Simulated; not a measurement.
Reactions of CH7FOSi2, SMILES `CO[SiH](F)[SiH3]`.

Gas-phase electronic energies from the program, PBE0-D4/def2-TZVP geometries. CBS: MP2 limit from def2 TZ/QZ plus the TZ coupled-cluster correction, frozen cores. This one scheme is used for every species. Functionals use def2-TZVPP. For Ga, Ge, Se outer-core shells are correlated without core-valence functions, which leaves a few kJ/mol of doubt a bond. Scalar relativity is left out up to krypton. One conformer a species, not always the lowest.

```json
{"reaction": "`CO[SiH](F)[SiH3]` + `O[SiH2][GeH3]` → `CO[SiH2][SiH3]` + `O[SiH2][GeH2][F]`", "CCSD(T)/CBS(def2) (kJ/mol)": "103"}
{"reaction": "`CO[SiH](F)[SiH3]` + `BB(C)Cl` → `CB(Cl)B[SiH3]` + `CO[SiH2]F`", "CCSD(T)/CBS(def2) (kJ/mol)": "?"}
{"reaction": "`CO[SiH](F)[SiH3]` + `C#CC#C` → `C#C[SiH](F)OC` + `C#C[SiH3]`", "CCSD(T)/CBS(def2) (kJ/mol)": "-90"}
{"reaction": "`CO[SiH](F)[SiH3]` + H₂Se → `CO[SiH](F)[SeH]` + SiH₄", "CCSD(T)/CBS(def2) (kJ/mol)": "?"}
{"reaction": "`CO[SiH](F)[SiH3]` + PH₃ → `F[SiH]([SiH3])P` + CH₃OH", "CCSD(T)/CBS(def2) (kJ/mol)": "88"}
{"reaction": "`CO[SiH](F)[SiH3]` + `OCC=S` → `COCC=S` + `O[SiH](F)[SiH3]`", "CCSD(T)/CBS(def2) (kJ/mol)": "1"}
{"reaction": "`CO[SiH](F)[SiH3]` + `O[SiH2][SiH2]S` → `CO[SiH]([SiH3])S` + `O[SiH2][SiH2]F`", "CCSD(T)/CBS(def2) (kJ/mol)": "15"}
{"reaction": "`CO[SiH](F)[SiH3]` + CH₃SH → `CS[SiH](F)[SiH3]` + CH₃OH", "CCSD(T)/CBS(def2) (kJ/mol)": "41"}
{"reaction": "`CO[SiH](F)[SiH3]` + `N=C=O` → `CO[SiH](F)N=C=O` + SiH₄", "CCSD(T)/CBS(def2) (kJ/mol)": "?"}
{"reaction": "`CO[SiH](F)[SiH3]` + `[SH][GaH][Cl]` → `C[S][GaH][Cl]` + `O[SiH](F)[SiH3]`", "CCSD(T)/CBS(def2) (kJ/mol)": "-42"}
```

(1) Fill in the missing values. (An estimate is asked.)

Largest T1 diagnostic: 0.018, for `N=C=O`.

Results:

(1) Computed: `CO[SiH](F)[SiH3]` + `BB(C)Cl` → `CB(Cl)B[SiH3]` + `CO[SiH2]F`: -5.1 kJ/mol; `CO[SiH](F)[SiH3]` + H₂Se → `CO[SiH](F)[SeH]` + SiH₄: -76.5 kJ/mol; `CO[SiH](F)[SiH3]` + `N=C=O` → `CO[SiH](F)N=C=O` + SiH₄: -123.0 kJ/mol.

Wall times of runs on species here (3 to 13 atoms): PBE0-D4/def2-TZVPP single point (28 runs), 0.35 to 27 s each on 2 to 4 threads, plus one NVIDIA H100 GPU for one of the runs; PBE0-D4/def2-TZVP vibrational analysis (24 runs), 4.5 s to 10 min each on 2 to 4 threads, plus one NVIDIA H100 GPU for one of the runs. They ran on various AMD EPYC, Arm Neoverse and Intel Xeon processors (where recorded). Some hosts and some GPUs were shared, and the program was a development build.
